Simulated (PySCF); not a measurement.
Relaxation of singlet FThN

Level of theory: PySCF, B3LYP, basis Th Stuttgart RSC 1997 with ECP60, N def2-SVP, F def2-SVP (scalar-relativistic core potentials, no spin–orbit coupling, density fitting). A (50,194) grid was used.

A hand-made bent start, of Cs symmetry, held to at least that symmetry:

```xyz
3
charge 0 multiplicity 1, angstrom
Th   -0.0525    0.0000   -0.1598
N    -1.7154    0.0000    1.0046
F     1.9053    0.0000    1.2110
```

(1) What does it relax to?

(2) How much energy is released, and in how many steps?

Answers

(1) It ends at Cs with Th–F 2.151 Å, Th–N 1.825 Å; F–Th–N 116.1° (after a last refinement on a finer grid). A frequency run shows a minimum. Other isomers or separated fragments may lie lower.

(2) 111.2 kJ/mol in 5 steps.

Spin–orbit coupling, left out here, can matter for elements this heavy.

The relaxation took about 50 core-seconds on a shared host.
